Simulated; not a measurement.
**Competing steps**

Reactants: C₂H₈Si (C[SiH2]C) + HF + HF (brackets give SMILES or just the links). Saddle points were found for several chosen steps; others may exist. Gas-phase electronic energies, without zero-point energy, by CCSD(T) at an estimated basis limit (MP2 extrapolated from triple and quadruple zeta, plus CCSD(T) − MP2 in triple zeta); the program, def2-TZVPP and QZVPP, frozen cores, on PBE0-D4/def2-TZVP structures. Extrapolation: Hartree–Fock as exp(−7.88 √X), correlation as X^−2.97. No counterpoise correction.

Q: Rank the steps by the energy of their saddle points, lowest first, and give each saddle's height above the lowest. (Judge from chemistry; the value comes from the calculation.)
A. ligand exchange through a proton shuttle, to C₂H₇FSi (C[SiH](C)F) + HF + H₂ (breaks or loosens F–H, F–H, H–Si; forms F–H, F–Si, H–H)
B. ligand exchange through a proton shuttle, to CH₅FSi ([CH3][SiH2][F]) + CH₄ + HF (breaks or loosens C–Si, F–H, F–H; forms C–H, F–H, F–Si)

A: The calculation gives: A (0.0 kJ/mol), B (37.5 kJ/mol). Heights count from the lowest.

The lowest of these saddles lies at 109.6 kJ/mol relative to the separated reactants.

Q: Does the lowest of these saddles lead to the lowest end structure (the products still in contact)? (Judge from chemistry; the calculation decides.)

A: The calculation gives: No: the step over a higher saddle ends lower. Relative to the separated reactants, the ends lie at -154.1 (C₂H₇FSi (C[SiH](C)F) + HF + H₂); -171.4 (CH₅FSi ([CH3][SiH2][F]) + CH₄ + HF) kJ/mol.

No T1 diagnostic of these runs exceeds 0.012.

For scale, one of the runs: CCSD(T)/def2-TZVPP, 306 basis functions, launched by `dft run in.yaml --threads 8 --pin off --events-out ev --progress --plain --max-ram 19148MiB`. Hardware: 8 CPU threads of an Arm Neoverse N1, shared host. Wall time 6.8 min; peak host memory 11 GiB.
